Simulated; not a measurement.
The numbers below are computed, except where a source is named.
All-electron atom: Cu14+ in [Ne] 3s2 3p(1/2: 2, 3/2: 1) (the NIST ground configuration).

Code: a radial shooting solver on a logarithmic mesh with Libxc functionals. Model: Dirac Kohn-Sham, BLYP, spin-unpolarised, spherical densities, finite nucleus; Fermi nuclear charge, rms radius 3.8823 fm.

Energy parts (Ry):
total: -3125.14472
kinetic: 3184.41780
electron-nucleus: -6977.73963
Hartree: 774.85867
exchange-correlation: -106.68155

Orbitals (lengths in bohr, moments of r in powers of bohr; r(max) is where P^2 peaks):
orbital  occ.  eigenvalue (Ry)  <1/r>     <r^2>   r(max)       <r^4>  small-component weight
1s1/2       2        -685.3514  29.16  0.003656  0.03411  0.00003437                1.09e-02
2s1/2       2        -112.2863  6.405   0.06409   0.1961    0.007073                2.10e-03
2p1/2       2        -102.8082  6.353   0.05017   0.1558    0.005038                2.08e-03
2p3/2       4        -101.2805  6.213   0.05164   0.1585    0.005306                2.05e-03
3s1/2       2        -36.95551  2.371    0.4255   0.5659      0.2685                6.49e-04
3p1/2       2        -33.90605  2.303    0.4185   0.5512      0.2698                6.21e-04
3p3/2       1        -33.60483  2.272    0.4259   0.5567      0.2790                6.14e-04

The highest occupied level is 3p3/2 at -457.22 eV. The density falls to 0.001 e/bohr^3 at r = 1.54 bohr. The electron density at the nucleus is 2.234e+04 e/bohr^3. Summed over all electrons, <r^2> = 2.556 bohr^2, which gives a Langevin (diamagnetic) susceptibility term of -2.02 x 10^-6 cm^3/mol. For comparison, the ionisation energy in NIST's Atomic Spectra Database is 483 eV (semi-empirical). In exact Kohn-Sham theory the highest level is minus the ionisation energy, but local and semilocal functionals leave it too shallow, through self-interaction and a potential that decays too fast; potentials with the right tail come closer.

Beside tabulated values, note that spin-unpolarised runs miss the spin-polarisation part of the exchange energy of open shells.

The calculation behind this took 0.06 s of wall time on one thread (processor not recorded).
